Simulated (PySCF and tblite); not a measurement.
Computed ¹H and ¹³C shifts (ppm) of 4 molecules with 7 carbons each, averaged over conformers at 298.15 K: GIAO PBE0/pcSseg-1 on GFN2-xTB geometries, unscaled, against TMS (¹H), TMS (¹³C) at the same level; H on other atoms than carbon is left out (PySCF, tblite).

P. ¹H: 7.31 (1H), 7.00 (1H), 6.51 (1H), 3.91 (2H), 1.39 (3H) ¹³C: 168.5 (1C), 130.5 (1C), 123.4 (1C), 121.3 (1C), 119.1 (1C), 47.9 (1C), 21.9 (1C)
Q. ¹H: 6.10 (1H), 2.45 (2H), 2.26 (2H), 2.16 (2H), 1.89 (1H), 1.68 (2H) ¹³C: 212.3 (1C), 124.7 (1C), 45.0 (1C), 43.2 (2C), 29.7 (2C)
R. ¹H: 2.67 (2H), 1.91 (1H), 1.60 (1H), 1.41 (6H) ¹³C: 126.8 (2C), 43.2 (1C), 23.4 (2C), 20.5 (2C)
S. ¹H: 7.75 (1H), 7.68 (1H), 7.32 (1H), 6.27 (1H), 3.85 (1H), 3.45 (1H), 3.42 (1H), 2.40 (1H), 2.24 (1H) ¹³C: 210.7 (1C), 174.5 (1C), 157.0 (1C), 143.2 (1C), 71.4 (1C), 46.3 (1C), 40.7 (1C)

The molecules:
1. C₇H₉NO, SMILES C=NC[C@H]1C=CC(=O)C1
2. C₇H₉NO₂, SMILES CCn1ccc(C(=O)O)c1
3. C7H10F2O, SMILES O=C1CCC(C(F)F)CC1
4. C7H10N2, SMILES C[C@H](C#N)C[C@@H](C)C#N

Task: Which spectrum belongs to which molecule?

Result: P is 2; Q is 3; R is 4; S is 1.

Assigned:
1. [CH2:1]=[N:2][CH2:3][C@H:4]1[CH:5]=[CH:6][C:7](=[O:8])[CH2:9]1: ¹³C: 210.7 (C7), 174.5 (C5), 157.0 (C1), 143.2 (C6), 71.4 (C3), 46.3 (C4), 40.7 (C9) ppm.
2. [CH3:1][CH2:2][n:3]1[cH:4][cH:5][c:6]([C:7](=[O:8])[OH:9])[cH:10]1: ¹³C: 168.5 (C7), 130.5 (C10), 123.4 (C4), 121.3 (C6), 119.1 (C5), 47.9 (C2), 21.9 (C1) ppm.
3. [O:1]=[C:2]1[CH2:3][CH2:4][CH:5]([CH:6]([F:7])[F:8])[CH2:9][CH2:10]1: ¹³C: 212.3 (C2), 124.7 (C6), 45.0 (C5), 43.2 (C3/C10), 29.7 (C4/C9) ppm.
4. [CH3:1][C@@H:2]([C:3]#[N:4])[CH2:5][C@H:6]([CH3:7])[C:8]#[N:9]: ¹³C: 126.8 (C3/C8), 43.2 (C5), 23.4 (C2/C6), 20.5 (C1/C7) ppm.

Unscaled shifts at such levels can be off by 15 ppm or more for ¹³C and 0.8 ppm for ¹H.

For scale, the study of C=NC[C@H]1C=CC(=O)C1 took 2.9 min on 1 thread of AMD EPYC 7B13 (shared host) (rough), launched as `OMP_NUM_THREADS=1 python ens_run.py task.json out`.
